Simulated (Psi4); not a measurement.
Input for Psi4:
```
memory 2 GB

molecule mol {
0 2
  C    -0.241744    0.214389    0.004552
  O     0.230380    1.315484    0.012491
  O    -1.279745   -0.382174    0.007296
  C     1.023874   -0.905434   -0.019249
  H     1.949220   -0.345411   -0.021383
  H     0.884572   -1.497373    0.876178
  H     0.868348   -1.477429   -0.924909
}

set basis aug-cc-pvdz
set reference uks

energy('blyp')
print_variables()
```

Problem. What does this run give for the total energy, number of basis functions, dipole moment, nuclear repulsion energy, <S^2>?

Solution. 
```json
{
  "total_energy": "-228.3883 Eh",
  "number_of_basis_functions": "119",
  "dipole_moment": "2.68 D",
  "nuclear_repulsion_energy": "113.2191 Eh",
  "<S^2>": "0.752"
}
```

These values belong to the state on which the SCF converged, which isn't shown to be the lowest. The geometry of this acetyloxyl radical comes from GFN2-xTB and wasn't relaxed with BLYP. Its C–C bond is much longer than a normal single bond and its O–C–O angle is wide, partway towards CH3 + CO2.
